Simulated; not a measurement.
Reactions of `C=CCCC=C`.

Calculated with an electronic-structure code (gas phase, PBE0-D4/def2-TZVP geometries, no zero-point term in ΔE). CBS: MP2 limit from def2 TZ/QZ plus the TZ coupled-cluster correction, frozen cores. This one scheme is used for every species. Functionals use def2-TZVPP. Triplets are unrestricted, without spin–orbit coupling. One conformer a species, not always the lowest.

```json
{"reaction": "`C=CCCC=C` + `CCCC` → `C=CCCCCCC` + ethylene", "ωB97X-V (kcal/mol)": "3.4", "CCSD/CBS(def2) (kcal/mol)": "3.1", "MP2/CBS(def2) (kcal/mol)": "3.5", "CCSD(T)/CBS(def2) (kcal/mol)": "3.0"}
{"reaction": "`C=CCCC=C` + HCl → `C=CCCl` + propene", "ωB97X-V (kcal/mol)": "4.5", "CCSD/CBS(def2) (kcal/mol)": "5.2", "MP2/CBS(def2) (kcal/mol)": "5.7", "CCSD(T)/CBS(def2) (kcal/mol)": "5.3"}
{"reaction": "`C=CCCC=C` → `C1C[C@@H]2C[C@@H]2C1`", "ωB97X-V (kcal/mol)": "-19.4", "CCSD/CBS(def2) (kcal/mol)": "-13.2", "MP2/CBS(def2) (kcal/mol)": "-18.3", "CCSD(T)/CBS(def2) (kcal/mol)": "-13.0"}
{"reaction": "`C=CCCC=C` + HCl → `C=CCCCl` + ethylene", "ωB97X-V (kcal/mol)": "6.4", "CCSD/CBS(def2) (kcal/mol)": "6.9", "MP2/CBS(def2) (kcal/mol)": "7.5", "CCSD(T)/CBS(def2) (kcal/mol)": "6.9"}
{"reaction": "`C=CCCC=C` + `CCS` → `C=CSCC` + `C=CCC`", "ωB97X-V (kcal/mol)": "-0.8", "CCSD/CBS(def2) (kcal/mol)": "0.0", "MP2/CBS(def2) (kcal/mol)": "-1.9", "CCSD(T)/CBS(def2) (kcal/mol)": "-0.8"}
{"reaction": "`C=CCCC=C` → `C1=CCCCC1`", "ωB97X-V (kcal/mol)": "-26.0", "CCSD/CBS(def2) (kcal/mol)": "-23.1", "MP2/CBS(def2) (kcal/mol)": "-25.3", "CCSD(T)/CBS(def2) (kcal/mol)": "-22.9"}
{"reaction": "`C=CCCC=C` + H–F → `C=CCF` + propene", "ωB97X-V (kcal/mol)": "7.8", "CCSD/CBS(def2) (kcal/mol)": "11.2", "MP2/CBS(def2) (kcal/mol)": "15.0", "CCSD(T)/CBS(def2) (kcal/mol)": "12.0"}
{"reaction": "`C=CCCC=C` → `C=CCC=C` + `[CH2]` (triplet)", "ωB97X-V (kcal/mol)": "106.7", "CCSD/CBS(def2) (kcal/mol)": "101.6", "MP2/CBS(def2) (kcal/mol)": "107.5", "CCSD(T)/CBS(def2) (kcal/mol)": "104.3"}
{"reaction": "`C=CCCC=C` + `C=C(N)O` → `C=COC(=C)N` + `C=CCC`", "ωB97X-V (kcal/mol)": "8.0", "CCSD/CBS(def2) (kcal/mol)": "9.7", "MP2/CBS(def2) (kcal/mol)": "10.7", "CCSD(T)/CBS(def2) (kcal/mol)": "9.4"}
{"reaction": "`C=CCCC=C` + H₂S → `C=CCCS` + ethylene", "ωB97X-V (kcal/mol)": "5.3", "CCSD/CBS(def2) (kcal/mol)": "5.5", "MP2/CBS(def2) (kcal/mol)": "5.1", "CCSD(T)/CBS(def2) (kcal/mol)": "5.2"}
```

Largest T1 diagnostic: 0.013, for `C=COC(=C)N`.

Wall times of runs on species here (2 to 24 atoms): PBE0-D4/def2-TZVPP single point (21 runs), 0.15 to 14 s each on 2 to 4 threads, plus one NVIDIA H100 GPU for 5 of the runs; wB97X-V/def2-TZVPP single point (21 runs), 0.4 to 14 s each on 2 to 4 threads, plus one NVIDIA H100 GPU for 5 of the runs; PBE0-D4/def2-TZVP relaxation (21 runs), 0.6 to 49 s each on 2 to 4 threads, plus one NVIDIA H100 GPU for 5 of the runs; PBE0-D4/def2-TZVP vibrational analysis (17 runs), 1.2 s to 3.4 min each on 2 to 4 threads, plus one NVIDIA H100 GPU for 3 of the runs. They ran on various AMD EPYC, Arm Neoverse and Intel Xeon processors (where recorded). Some hosts and some GPUs were shared with other jobs. The program was a development build.
